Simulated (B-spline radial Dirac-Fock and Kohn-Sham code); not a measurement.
# Relativistic shifts of the levels of Fr⁺

System: francium as Fr⁺, [Xe] 4f14 5d10 6s2 6p6.

Both columns are ΔSCF binding energies of the configuration average from a B-spline atomic structure program: non-relativistic Hartree-Fock with a point nucleus, and Dirac-Fock with a finite nucleus and the Coulomb interaction alone, averaged over the two j levels with weights 2j+1.

```tsv
shell	Hartree-Fock (eV)	Dirac-Fock (eV)	shift (eV)	shift (%)
1s	89966.4	101742.0	+11775.61	+13.09
2s	15522.5	18733.6	+3211.12	+20.69
2p	14960.2	16054.7	+1094.48	+7.32
3s	3869.2	4683.8	+814.65	+21.05
3p	3598.3	3906.8	+308.48	+8.57
3d	3097.9	3068.0	-29.84	-0.96
4s	960.8	1172.9	+212.11	+22.08
4p	837.7	911.9	+74.20	+8.86
4d	610.6	597.4	-13.23	-2.17
4f	297.2	266.3	-30.93	-10.40
5s	206.1	250.0	+43.86	+21.28
5p	159.0	169.7	+10.67	+6.71
5d	77.27	70.39	-6.89	-8.91
6s	34.48	40.84	+6.37	+18.47
6p	21.03	21.51	+0.49	+2.32
```

Relativity binds 1s, 2s, 2p, 3s, 3p, 4s, 4p, 5s, 5p, 6s, 6p more strongly, among those listed most of all 4s in relative terms, and 3d, 4d, 4f, 5d more weakly, because the contracted s and p shells screen the nucleus better.

Values without a named source are computed, but for edge energies of neutral atoms, which are taken from tables.
